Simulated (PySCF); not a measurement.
Mean harmonic wavenumber (cm⁻¹) of eight compounds of closed-shell metals: PBE-D3(BJ) beside B3LYP-D3(BJ), computed with PySCF for isolated molecules in the bases named; differences from unrounded values. The eight are the first of their class met in an unordered collection, after screening for sound electronic states; none was chosen by its value. Each level has its own optimised geometry.

```json
[
 {"molecule": "Al(F)(OH)2(OH2) (AlFH₄O₃), SMILES O.[OH][Al]([OH])[F] (of its parts, which are bonded in the computed structure), neutral, multiplicity 1", "basis": "def2-SVP", "B3LYP-D3(BJ)": "1160", "PBE-D3(BJ)": "1130", "difference": "-30"},
 {"molecule": "Al(F)2(SMe) (CH3AlF2S), SMILES C[S][Al]([F])[F]", "basis": "def2-SVP", "B3LYP-D3(BJ)": "1085", "PBE-D3(BJ)": "1058", "difference": "-28"},
 {"molecule": "AlFH₅NO₂Si, SMILES [OH][Al]([OH])[NH][SiH2]F", "basis": "def2-SVP", "B3LYP-D3(BJ)": "1045", "PBE-D3(BJ)": "1014", "difference": "-30"},
 {"molecule": "CH4FGaO, SMILES C[O][GaH][F]", "basis": "def2-SVP", "B3LYP-D3(BJ)": "1223", "PBE-D3(BJ)": "1187", "difference": "-35"},
 {"molecule": "Al(Cl)3(OH2) (AlCl₃H₂O), SMILES O.[Cl][Al]([Cl])[Cl] (of its parts, which are bonded in the computed structure), neutral, multiplicity 1", "basis": "def2-SVP", "B3LYP-D3(BJ)": "886", "PBE-D3(BJ)": "863", "difference": "-22"},
 {"molecule": "Al(Cl)3(HOMe) (CH₄AlCl₃O), SMILES CO.[Cl][Al]([Cl])[Cl] (of its parts, which are bonded in the computed structure), neutral, multiplicity 1", "basis": "def2-SVP", "B3LYP-D3(BJ)": "1079", "PBE-D3(BJ)": "1051", "difference": "-29"},
 {"molecule": "Ga(H)(OH)2(SH2) (GaH₅O₂S), SMILES S.[OH][GaH][OH] (of its parts, which are bonded in the computed structure), neutral, multiplicity 1", "basis": "def2-SVP", "B3LYP-D3(BJ)": "1066", "PBE-D3(BJ)": "1040", "difference": "-26"},
 {"molecule": "Al(H)(Cl)2(HOMe) (CH5AlCl2O), SMILES CO.[Cl][AlH][Cl] (of its parts, which are bonded in the computed structure), neutral, multiplicity 1", "basis": "def2-SVP", "B3LYP-D3(BJ)": "1182", "PBE-D3(BJ)": "1148", "difference": "-34"}
]
```

PBE-D3(BJ) lies below B3LYP-D3(BJ) in 8 and above it in 0 of the eight; the mean signed difference is -29 and the largest -35 cm⁻¹.
